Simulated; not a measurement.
Problem. Name a neutral molecule of C, Cl, N, Si and H with HOMO–LUMO gap (B3LYP/def2-TZVPP) between 7.45 and 7.75 eV and size of the dipole moment (PBE/def2-TZVPP) between 1.90 and 2.20 D (PBE0-D4/def2-TZVP geometry).

Solution. `CC[Si](N)(N)Cl` (7.63 eV, 2.08 D). Other molecules can fit too; these were computed, each in one conformer that needn't be the lowest.

B3LYP here is the variant with VWN-RPA as its local correlation; programs differ in this.

Wall time of a run on this molecule: PBE0-D4/def2-TZVP relaxation, 26 s. It ran on one NVIDIA H100 GPU, with 2 threads of AMD EPYC 7R13. Shared host and GPU; development build.
